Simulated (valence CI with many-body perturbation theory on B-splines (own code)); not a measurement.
Ra73+: electric-dipole lines

Computed by configuration interaction combined with many-body perturbation theory (CI+MBPT): five valence electrons over a frozen Dirac-Fock core [Ne], a basis of 9 s, 9 p, 8 d, 6 f, 3 g, 1 h functions for each j, with the one-electron correlation potential Σ1 (screened to all orders), the two-electron term Σ2, the three-electron term Σ3, Breit, model QED; selected single and double excitations, second order for the rest (own B-spline code, finite nucleus).

No measured spectrum was set against this ion. As an estimate, large intervals hold to a few tenths of a per cent, small ones and those within an open d or f shell to about a per cent. Among the levels kept, up to 620 cm⁻¹ of a level comes from second order outside the variational space, and about a tenth of that is noise between levels of different J, which matters for small intervals.

Lines 151 to 200 of 205 in falling wavelength, among levels below 122.27 Ry, chosen from the strongest by gf and those to the six lowest levels. Wavelengths and rates use the calculated energies. Electric multipoles are in the length gauge, E1 and E2 with the static RPA response of the core. Weak lines are less certain than strong ones. Lines between different terms over intervals too small for the method are left out, as are lines whose strength nearly cancels. The highest levels of a list are the least certain.

Levels are named by their leading jj configuration (3d3/2^4 stands for four electrons in 3d with j = 3/2), which in mixed levels can hold well under half, so a name can repeat and another be missing. Letters in brackets count levels of one name in rising energy.

```csv
λ vac (nm),Upper,Lower,A (s⁻¹),S (a.u.) with core polarisation,S without
1.471,(3s 3p1/2^2 3p3/2 3d3/2) J=3/2 [a],(3s^2 3p1/2^2 3d5/2) J=5/2,2.55e+08,1.60e-06,1.62e-06
1.451,(3s 3p1/2^2 3p3/2 3d3/2) J=7/2,(3s^2 3p1/2^2 3d5/2) J=5/2,4.24e+10,5.11e-04,5.18e-04
1.416,(3s 3p1/2^2 3p3/2 3d3/2) J=3/2 [b],(3s^2 3p1/2^2 3d5/2) J=5/2,7.07e+09,3.96e-05,4.01e-05
1.401,(3s 3p1/2^2 3p3/2 3d3/2) J=5/2 [b],(3s^2 3p1/2^2 3d5/2) J=5/2,1.05e+10,8.54e-05,8.65e-05
1.351,(3s^2 3p1/2 3d3/2^2) J=5/2,(3s^2 3p1/2^2 3d5/2) J=5/2,2.11e+09,1.54e-05,1.56e-05
1.271,(3s^2 3p1/2 3d3/2^2) J=3/2,(3s^2 3p1/2^2 3d5/2) J=5/2,1.26e+10,5.12e-05,5.19e-05
1.193,(3s 3p1/2^2 3p3/2 3d3/2) J=5/2 [a],(3s^2 3p1/2^2 3d3/2) J=3/2,2.45e+10,1.23e-04,1.25e-04
1.190,(3s 3p1/2^2 3p3/2 3d3/2) J=3/2 [a],(3s^2 3p1/2^2 3d3/2) J=3/2,2.41e+11,8.03e-04,8.13e-04
1.188,(3s 3p1/2^2 3p3/2 3d5/2) J=5/2 [a],(3s^2 3p1/2^2 3d5/2) J=5/2,9.03e+11,4.49e-03,4.54e-03
1.188,(3s 3p1/2^2 3p3/2^2) J=5/2,(3s^2 3p1/2^2 3p3/2) J=3/2,1.43e+12,7.09e-03,7.18e-03
1.186,(3s 3p1/2^2 3p3/2 3d3/2) J=1/2 [a],(3s^2 3p1/2^2 3d3/2) J=3/2,2.71e+10,4.47e-05,4.52e-05
1.179,(3s 3p1/2^2 3p3/2 3d5/2) J=7/2 [a],(3s^2 3p1/2^2 3d5/2) J=5/2,1.67e+11,1.08e-03,1.09e-03
1.173,(3s 3p1/2^2 3p3/2 3d5/2) J=3/2 [a],(3s^2 3p1/2^2 3d5/2) J=5/2,6.55e+11,2.09e-03,2.11e-03
1.158,(3s 3p1/2^2 3p3/2 3d5/2) J=7/2 [b],(3s^2 3p1/2^2 3d5/2) J=5/2,4.18e+12,2.56e-02,2.59e-02
1.154,(3s 3p1/2^2 3p3/2 3d3/2) J=3/2 [b],(3s^2 3p1/2^2 3d3/2) J=3/2,2.32e+12,7.03e-03,7.11e-03
1.152,(3s 3p1/2^2 3p3/2^2) J=3/2,(3s^2 3p1/2^2 3p3/2) J=3/2,2.66e+12,8.04e-03,8.14e-03
1.146,(3s 3p1/2^2 3p3/2^2) J=1/2,(3s^2 3p1/2^2 3p3/2) J=3/2,2.57e+12,3.82e-03,3.86e-03
1.144,(3s 3p1/2^2 3p3/2 3d3/2) J=5/2 [b],(3s^2 3p1/2^2 3d3/2) J=3/2,3.09e+12,1.37e-02,1.39e-02
1.140,(3s 3p1/2^2 3p3/2 3d5/2) J=5/2 [b],(3s^2 3p1/2^2 3d5/2) J=5/2,1.36e+12,5.99e-03,6.06e-03
1.136,(3s 3p1/2^2 3p3/2 3d5/2) J=3/2 [b],(3s^2 3p1/2^2 3d5/2) J=5/2,2.99e+12,8.64e-03,8.75e-03
1.135,(3s 3p1/2^2 3p3/2 3d3/2) J=1/2 [b],(3s^2 3p1/2^2 3d3/2) J=3/2,5.27e+12,7.61e-03,7.71e-03
1.133,(3s^2 3p1/2 3p3/2 3d3/2) J=5/2 [a],(3s^2 3p1/2^2 3p3/2) J=3/2,1.48e+09,6.38e-06,6.47e-06
1.130,(3s^2 3p1/2 3d3/2 3d5/2) J=7/2 [a],(3s^2 3p1/2^2 3d5/2) J=5/2,2.84e+11,1.62e-03,1.64e-03
1.128,(3s^2 3p1/2 3p3/2 3d3/2) J=1/2 [a],(3s^2 3p1/2^2 3p3/2) J=3/2,1.24e+09,1.75e-06,1.76e-06
1.127,(3s^2 3p1/2 3p3/2 3d3/2) J=3/2 [a],(3s^2 3p1/2^2 3p3/2) J=3/2,1.41e+12,3.97e-03,4.02e-03
1.125,(3s^2 3p1/2 3d3/2 3d5/2) J=5/2 [a],(3s^2 3p1/2^2 3d5/2) J=5/2,7.69e+11,3.24e-03,3.28e-03
1.117,(3s^2 3p1/2 3d3/2 3d5/2) J=3/2 [a],(3s^2 3p1/2^2 3d5/2) J=5/2,1.29e+11,3.55e-04,3.60e-04
1.111,(3s^2 3p1/2 3d3/2^2) J=5/2,(3s^2 3p1/2^2 3d3/2) J=3/2,1.22e+13,4.94e-02,5.01e-02
1.080,(3s^2 3p1/2 3p3/2 3d3/2) J=5/2 [b],(3s^2 3p1/2^2 3p3/2) J=3/2,1.34e+13,5.02e-02,5.08e-02
1.070,(3s^2 3p1/2 3d3/2 3d5/2) J=5/2 [b],(3s^2 3p1/2^2 3d5/2) J=5/2,2.26e+13,8.17e-02,8.27e-02
1.066,(3s^2 3p1/2 3d3/2 3d5/2) J=7/2 [b],(3s^2 3p1/2^2 3d5/2) J=5/2,1.85e+13,8.84e-02,8.95e-02
1.066,(3s^2 3p1/2 3p3/2 3d3/2) J=1/2 [b],(3s^2 3p1/2^2 3p3/2) J=3/2,1.92e+13,2.30e-02,2.33e-02
1.063,(3s^2 3p1/2 3p3/2 3d3/2) J=3/2 [b],(3s^2 3p1/2^2 3p3/2) J=3/2,2.86e+13,6.78e-02,6.86e-02
1.061,(3s^2 3p1/2 3d3/2^2) J=1/2,(3s^2 3p1/2^2 3d3/2) J=3/2,1.82e+13,2.15e-02,2.18e-02
1.059,(3s^2 3p1/2 3d3/2 3d5/2) J=3/2 [b],(3s^2 3p1/2^2 3d5/2) J=5/2,2.24e+13,5.25e-02,5.32e-02
1.058,(3s^2 3p3/2^3) J=3/2,(3s^2 3p1/2^2 3d5/2) J=5/2,5.33e+11,1.25e-03,1.26e-03
1.056,(3s^2 3p1/2 3d3/2^2) J=3/2,(3s^2 3p1/2^2 3d3/2) J=3/2,2.89e+13,6.72e-02,6.80e-02
0.9981,(3s 3p1/2^2 3p3/2 3d5/2) J=5/2 [a],(3s^2 3p1/2^2 3d3/2) J=3/2,3.60e+08,1.06e-06,1.07e-06
0.9875,(3s 3p1/2^2 3p3/2 3d5/2) J=3/2 [a],(3s^2 3p1/2^2 3d3/2) J=3/2,3.08e+11,5.85e-04,5.93e-04
0.9657,(3s 3p1/2^2 3p3/2 3d5/2) J=1/2,(3s^2 3p1/2^2 3d3/2) J=3/2,1.84e+10,1.63e-05,1.65e-05
0.9639,(3s 3p1/2^2 3p3/2 3d5/2) J=5/2 [b],(3s^2 3p1/2^2 3d3/2) J=3/2,2.86e+08,7.59e-07,7.73e-07
0.9611,(3s 3p1/2^2 3p3/2 3d5/2) J=3/2 [b],(3s^2 3p1/2^2 3d3/2) J=3/2,1.08e+10,1.89e-05,1.91e-05
0.9591,(3s^2 3p1/2 3p3/2 3d5/2) J=3/2 [a],(3s^2 3p1/2^2 3p3/2) J=3/2,7.59e+10,1.32e-04,1.34e-04
0.9560,(3s^2 3p1/2 3p3/2 3d5/2) J=5/2 [a],(3s^2 3p1/2^2 3p3/2) J=3/2,2.14e+10,5.54e-05,5.62e-05
0.9528,(3s^2 3p1/2 3d3/2 3d5/2) J=5/2 [a],(3s^2 3p1/2^2 3d3/2) J=3/2,9.82e+08,2.52e-06,2.56e-06
0.9476,(3s^2 3p1/2 3d3/2 3d5/2) J=3/2 [a],(3s^2 3p1/2^2 3d3/2) J=3/2,5.94e+10,9.98e-05,1.01e-04
0.9449,(3s^2 3p1/2 3d3/2 3d5/2) J=1/2,(3s^2 3p1/2^2 3d3/2) J=3/2,2.87e+07,2.39e-08,2.41e-08
0.9406,(3s^2 3p1/2 3p3/2 3d5/2) J=5/2 [b],(3s^2 3p1/2^2 3p3/2) J=3/2,3.74e+08,9.22e-07,9.27e-07
0.9301,(3s^2 3p1/2 3p3/2 3d5/2) J=3/2 [b],(3s^2 3p1/2^2 3p3/2) J=3/2,6.95e+10,1.10e-04,1.12e-04
0.9273,(3s^2 3p1/2 3p3/2 3d5/2) J=1/2,(3s^2 3p1/2^2 3p3/2) J=3/2,1.30e+11,1.02e-04,1.04e-04
```

Time and hardware: the run behind this took 5.6 min on one thread of AMD EPYC 7R43 (Zen 3). The host was shared with other jobs.
